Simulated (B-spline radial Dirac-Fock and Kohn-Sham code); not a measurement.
The computed values come from a B-spline atomic structure program: independent-particle photoionisation in a Dirac-Hartree-Slater potential with a Latter tail, all multipoles, thresholds from Dirac-Fock ΔSCF. Kinetic energies are from the vacuum level. Open shells are spread statistically over j, without multiplet splitting. Without correlation, outer binding energies are uncertain by a few eV, most for open f shells.

Question: A free atom or ion in its tabulated ground configuration is ionised with 8650 eV photons and gives these photoelectron lines. Identify it and assign the lines.

```
kinetic energy (eV)  relative cross section
             3875.3                    58.2
             4198.5                    58.4
             4446.9                   100.0
             7633.3                    11.9
             7765.5                     9.0
             7812.4                    15.6
             8043.5                     2.9
             8052.9                     4.0
             8420.5                     2.5
             8466.7                     1.7
             8475.4                     2.9
             8550.8                    0.44
             8552.1                    0.60
```

Answer: Sb⁵⁺, [Kr] 4d10. Binding energies are hν less the kinetic energy: 2s 4774.7 eV, 2p1/2 4451.5 eV, 2p3/2 4203.1 eV, 3s 1016.7 eV, 3p1/2 884.5 eV, 3p3/2 837.6 eV, 3d3/2 606.5 eV, 3d5/2 597.1 eV, 4s 229.5 eV, 4p1/2 183.3 eV, 4p3/2 174.6 eV, 4d3/2 99.18 eV, 4d5/2 97.92 eV.

Question: A free atom or ion in its tabulated ground configuration is ionised with 1100 eV photons and gives these photoelectron lines. Identify it and assign the lines.

```
kinetic energy (eV)  relative cross section
              22.95                    20.0
              283.4                    27.0
              323.5                    43.3
              667.6                    77.6
              677.5                   100.0
              723.3                     2.0
              788.2                     1.7
              838.6                     6.2
              937.7                     6.3
              945.3                     9.5
              994.8                    0.53
             1017.1                    0.40
             1027.5                     1.3
```

Answer: Pa⁵⁺, [Xe] 4f14 5d10 6s2 6p6. Binding energies are hν less the kinetic energy: 4p3/2 1077.1 eV, 4d3/2 816.6 eV, 4d5/2 776.5 eV, 4f5/2 432.4 eV, 4f7/2 422.5 eV, 5s 376.7 eV, 5p1/2 311.8 eV, 5p3/2 261.4 eV, 5d3/2 162.3 eV, 5d5/2 154.7 eV, 6s 105.2 eV, 6p1/2 82.85 eV, 6p3/2 72.53 eV.

One of the runs behind this took 5.8 s on one thread of Arm Neoverse N1. The host was shared, so the time is rough.
